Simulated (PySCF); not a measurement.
Al(F)2(Cl)(SH2) (AlClF2H2S), SMILES S.[F][Al]([F])[Cl] (of its parts, which are bonded in the computed structure), neutral, multiplicity 1.

Geometry optimised at PBE0-D3(BJ)/def2-SVP. The structure was generated by enumeration; whether it is a known compound was not checked.

All values below come from PySCF with C-PCM-PBE0/def2-SVP.

The values are the electrostatic part of the solvation free energy, E(continuum) − E(gas) at the gas-phase geometry, in a cavity of scaled van der Waals radii (PySCF's table); cavitation and dispersion terms are not included. A continuum can't describe solvent molecules that bind to the metal. In vacuum the orbital gap is 8.24 eV. The dipole moment in vacuum is 4.86 D.

Task: Estimate the values in water (ε = 78.36), chloroform (ε = 4.71), ethylethanoate (ε = 5.99). (The exact figures need the calculation; the answer reports its results.)

Result: 
```
solvent             ε  ΔG(elec) (kcal/mol)  dipole (D)  gap (eV)
--------------  -----  -------------------  ----------  --------
water           78.36                -12.5        5.70      9.26
chloroform       4.71                 -9.7        5.51      9.07
ethylethanoate   5.99                -10.4        5.55      9.12
```
